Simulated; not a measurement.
Reactions of C3H9ClSi, SMILES `CCC([SiH3])Cl`.

Gas-phase electronic energies from the program, PBE0-D4/def2-TZVP geometries. CCSD(T)/CBS adds triple-zeta CCSD(T) − MP2 to the extrapolated MP2 energy (def2 sets, frozen cores). This one scheme is used for every species. DFT in def2-TZVPP. B3LYP here is the variant with VWN-RPA as its local correlation; programs differ in this. Elements past krypton have def2 core potentials. For Ga, I, Nb outer-core shells are correlated without core-valence functions, which leaves a few kJ/mol of doubt a bond. Scalar relativity is left out up to krypton. Each species was taken in one conformer, which may not be the lowest. Close contacts that the SMILES don't draw, and that count in the energies: Ga···S 2.62 Å in `S[CH2][GaH2]`; Ga···S 2.58 Å in `[SiH3][CH](S)[GaH2]`.

| reaction | PBE0-D4 (eV) | HF/CBS(def2) (eV) | B3LYP-D4 (eV) | revPBE-D4 (eV) | CCSD(T)/CBS(def2) (eV) |
| --- | --- | --- | --- | --- | --- |
| `CCC([SiH3])Cl` + H–F → `CCC(F)Cl` + SiH₄ | 0.53 | 0.27 | 0.46 | 0.54 | 0.63 |
| `CCC([SiH3])Cl` → `[SiH3]CCCCl` | -0.04 | -0.09 | -0.03 | -0.02 | -0.03 |
| `CCC([SiH3])Cl` + `OC(F)(F)F` → `FC(F)(F)O[SiH3]` + `CCCCl` | -0.91 | -1.27 | -1.02 | -0.84 | -0.99 |
| `CCC([SiH3])Cl` + `S[CH2][GaH2]` → `[SiH3][CH](S)[GaH2]` + `CCCCl` | -0.23 | -0.22 | -0.21 | -0.20 | -0.23 |
| `CCC([SiH3])Cl` + HI → `[SiH3]C(Cl)I` + ethane | 0.21 | 0.27 | 0.17 | 0.17 | 0.15 |
| `CCC([SiH3])Cl` + H₂ → `CCC[SiH3]` + HCl | -0.83 | -1.06 | -0.80 | -0.70 | -0.80 |
| `CCC([SiH3])Cl` + H₂ → `CC([SiH3])Cl` + CH₄ | -0.70 | -0.91 | -0.72 | -0.62 | -0.68 |
| `CCC([SiH3])Cl` + HCl → `CCC(Cl)Cl` + SiH₄ | 0.51 | 0.50 | 0.49 | 0.47 | 0.54 |
| `CCC([SiH3])Cl` + `[OH][Nb]([OH])([OH])([Cl])[Cl]` → `C[O][Nb]([OH])([OH])([Cl])[Cl]` + `CC([SiH3])Cl` | 0.23 | 0.27 | 0.16 | 0.20 | 0.23 |

Largest T1 diagnostic: 0.021, for `C[O][Nb]([OH])([OH])([Cl])[Cl]`.

Wall times of runs on species here (2 to 14 atoms): revPBE-D4/def2-TZVPP single point (21 runs), 0.1 to 14 s each on 2 to 4 threads, plus one NVIDIA H100 GPU for one of the runs; PBE0-D4/def2-TZVP vibrational analysis (20 runs), 0.15 s to 4 min each on 2 to 4 threads. They ran on various Arm Neoverse and Intel Xeon processors (where recorded). Some hosts and some GPUs were shared with other jobs. The program was a development build.
